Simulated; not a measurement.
Geometry optimisation, RKS PBE-D4/def2-SVP.

input.yaml

```yaml
crystal:
  periodic: [false, false, false]
  atoms:
    - { symbol: C, position_ang: [-0.65258, 1.00652, -0.3664] }
    - { symbol: Si, position_ang: [0.65361, 0.26718, 0.55528] }
    - { symbol: C, position_ang: [0.34493, -1.53002, 0.04798] }
    - { symbol: O, position_ang: [0.04338, -2.53518, -0.34089] }
    - { symbol: H, position_ang: [0.56544, 1.69782, 0.69347] }
    - { symbol: H, position_ang: [-1.33082, 0.43091, -0.9867] }
    - { symbol: H, position_ang: [1.78465, 0.28868, 1.45201] }
total_charge: 1
basis:
  gaussian: { orbitals: def2-SVP }
hamiltonian:
  xc: pbe
  dispersion: d4
relax:
  f_tol: 0.02
  max_steps: 50
output:
  orbitals: {}
```

Command:

```bash
$ dft run input.yaml --threads 1 --pin off --max-ram 2048MiB --backend cpu --events-out ev --progress --plain --runs-dir out
```

Where does it end, and by what steps?

The run converged. Limits of this set-up: the dipole of an ion depends on the origin. After 11 steps the energy has fallen by 5.910 eV; H5 moved furthest, 1.18 Å. Parted: Si2–H5. Joined: C1–H5.

```
step  energy less start (eV)  largest force component (eV/Å)  accepted
   0                  0.0000                           5.179       yes
   1                 -2.1951                           3.099       yes
   2                 -3.6806                           3.175       yes
   3                 -4.8222                           2.874       yes
   4                 -5.4959                           1.625       yes
   5                 -5.7280                           1.091       yes
   6                 -5.8503                           1.182       yes
   7                 -5.8775                           0.381       yes
   8                 -5.9018                           0.334       yes
   9                 -5.9081                           0.134       yes
  10                 -5.9097                           0.061       yes
  11                 -5.9100                           0.016       yes
```

```xyz
7
Properties=species:S:1:pos:R:3
C -0.341 1.106 -0.104
Si 0.792 0.026 0.628
C 0.366 -1.710 0.034
O 0.076 -2.743 -0.345
H -0.309 2.195 0.084
H -1.134 0.747 -0.782
H 1.960 0.004 1.539
```

Run time: 39 s on 1 CPU thread of a shared host.
